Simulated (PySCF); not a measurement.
# Inner-shell spinors of the heavy atoms in Fluoroiodoacetonitrile (SMILES N#C[C@H](F)I)

Atom-mapped SMILES (the numbers label the heavy atoms): `[N:1]#[C:2][C@H:3]([F:4])[I:5]`. Hydrogens are named by the atom that carries them.

[PySCF 2.14.0: core levels; PBE0/pcJ-2 (dyall-v3z on I), no solvent, finite nuclei, structure from PBE0-D3(BJ)/def2-SVP]

Spinor energies are not binding energies: they lack relaxation and carry the functional's self-interaction error, while the splittings of deep shells compare well with spectra.

Question: List the spinor energies −ε of I5 between 25 eV and 9 keV with their spin–orbit splittings (2c X2C, spin–orbit coupling included (SNSO)).

Answer: 
| shell | −ε (eV) | splitting (eV) |
| --- | --- | --- |
| 2s | 5126.9 |  |
| 2p1/2 | 4806.8 | 298.25 |
| 2p3/2 | 4508.6 |  |
| 3s | 1046.0 |  |
| 3p1/2 | 913.5 | 56.71 |
| 3p3/2 | 856.7 |  |
| 3d3/2 | 624.0 | 11.76 |
| 3d5/2 | 612.2 |  |
| 4s | 188.43 |  |
| 4p1/2 | 141.61 | 11.10 |
| 4p3/2 | 130.52 |  |
| 4d3/2 | 54.82 | 1.76 |
| 4d5/2 | 53.05 |  |

Question: What binding energies does ΔSCF with one localised hole give?

Answer: 
```csv
atom,line,binding energy (eV),−ε less binding energy (eV),partner line (eV)
I5,3d5/2,624.56,-12.32,3d3/2 636.33
I5,4d5/2,57.03,-3.98,4d3/2 58.79
```

−ε falls short of the binding energy where the functional's self-interaction lifts the orbital by more than relaxation lowers the ion. The partner line adds the orbital splitting. Absolute values are off by a few eV, shifts between compounds are better.

Timing: the PySCF run behind this (6 atoms in its input) took 5.2 min of wall time on one thread of Arm Neoverse V1, with a peak memory of 1.9 GiB. The host was shared, so the time is rough.
